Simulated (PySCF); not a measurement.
NICS in isomers of C8H11N.

Definitions: NICS(0) = −σiso at the ring centroid; NICS(1) = −σiso and NICS(1)zz = −σzz at ±1 Å along the ring normal z. Level: GIAO PBE0/pcSseg-1 (PySCF, non-relativistic, gas phase) on the GFN2-xTB geometries, one conformer each. Atom numbers follow the mapped SMILES.

Task: Order these rings by mean NICS(1)zz, lowest (most negative) first (ppm).
A. ring C3–C8–C7–C9 in `[N:1]#[C:2][C@:3]12[CH2:4][CH2:5][CH2:6][C@H:7]([CH2:8]1)[CH2:9]2`
B. ring C4–C5–C6–N7–C8–C9 in `[CH3:1][CH:2]([CH3:3])[c:4]1[cH:5][cH:6][n:7][cH:8][cH:9]1`
C. ring C4–C5–C6–C7–C8–C9 in `[CH3:1][N:2]([CH3:3])[c:4]1[cH:5][cH:6][cH:7][cH:8][cH:9]1`

Result: B (-28.0), C (-26.5), A (-3.4).

```
                 SMILES                                               ring  NICS(0)  NICS(1)  NICS(1)zz  HOMA  rms pucker (Å)  ring atoms with four or more neighbours
          CC(C)c1ccncc1  6-membered ring with N; formal bonds all aromatic     -7.5    -11.2      -28.0  0.99            0.00                                        0
          CN(C)c1ccccc1   6-membered carbocycle; formal bonds all aromatic     -8.7    -10.8      -26.5  0.98            0.00                                        0
N#C[C@]12CCC[C@H](C1)C2     4-membered carbocycle; formal bonds all single     -5.9     -2.9       -3.4     –            0.18                                        4
```

NICS(0) gives another order. The isotropic NICS(1) gives the same order. HOMA uses Krygowski's 1993 parameters; it is left out where a ring has a four-coordinate atom, a triple bond, no multiple bond or a kind of bond without parameters. NICS(1) and NICS(1)zz are means over the two faces.

Timing: 3 timed runs behind this (PBE0/pcSseg-1 NMR shielding; inputs of 20 atoms) took 33 to 55 s of wall time each, on one thread of Arm Neoverse V2 (where recorded). Some hosts were shared with other jobs.
